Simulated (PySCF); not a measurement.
Intended: rubidium atom (Rb), doublet (core potentials on Rb), M06/def2-TZVP (PySCF).

Here is a job for PySCF.
```python
from pyscf import gto, scf, dft

mol = gto.M(
    atom='''
Rb    0.000000    0.000000    0.000000
''',
    basis='def2-tzvp',
    ecp={'Rb': 'def2-tzvp'},
    charge=0,
    spin=1,
    verbose=4,
)

mf = dft.UKS(mol)
mf.xc = 'm06'
mf.disp = 'd3-bj'
mf.kernel()
mf.analyze()
```

It wrote (shortened):

```
number of NR pGTOs = 43
number of NR cGTOs = 33
basis = def2-tzvp
ecp = {'Rb': 'def2-tzvp'}

******** <class 'pyscf.dft.uks.UKS'> ********
method = UKS
initial guess = minao
damping factor = 0
level_shift factor = 0
DIIS = <class 'pyscf.scf.diis.CDIIS'>
diis_start_cycle = 1
diis_space = 8
diis_damp = 0
SCF conv_tol = 1e-09
SCF conv_tol_grad = None
SCF max_cycles = 50
direct_scf = True
direct_scf_tol = 1e-13
number electrons alpha = 5  beta = 4
XC library pyscf.dft.libxc version 7.1.2
    S. Lehtola, C. Steigemann, M. J. T. Oliveira, and M. A. L. Marques,  SoftwareX 7, 1–5 (2018)
XC functionals = m06
    Y. Zhao and D. G. Truhlar,  Theor. Chem. Acc. 120, 215 (2008)
    Y. Zhao and D. G. Truhlar,  Theor. Chem. Acc. 120, 215 (2008)
radial grids:
    Treutler-Ahlrichs [JCP 102, 346 (1995); DOI:10.1063/1.469408] (M4) radial grids

becke partition: Becke, JCP 88, 2547 (1988); DOI:10.1063/1.454033
pruning grids: <function nwchem_prune>
grids dens level: 3
symmetrized grids: False
atomic radii adjust function: <function treutler_atomic_radii_adjust>
small_rho_cutoff = 0
Set gradient conv threshold to 3.16228e-05
tot grids = 21912
Traceback (most recent call last):
  File "input.py", line 17, in <module>
    mf.kernel()
  File "<string>", line 2, in kernel
  File "site-packages/pyscf/scf/hf.py", line 2099, in scf
  File "site-packages/pyscf/scf/hf.py", line 133, in kernel
  File "site-packages/pyscf/scf/hf.py", line 311, in energy_tot
  File "site-packages/pyscf/scf/dispersion.py", line 256, in check_disp
ValueError: Unknown dispersion version d3-bj.
```

Problem. Diagnose this run.

Solution. The dispersion key is misspelt. The program stops before any SCF cycle: `ValueError: Unknown dispersion version d3-bj.`. Mend: drop it, as the mended run does. PySCF's spelling is d3bj, but M06 is normally paired with zero-damped D3, and a lone atom has no D3 energy anyway.
```diff
 mf.xc = 'm06'
-mf.disp = 'd3-bj'
 mf.kernel()
```
The mended run converges to -24.04152 Eh.
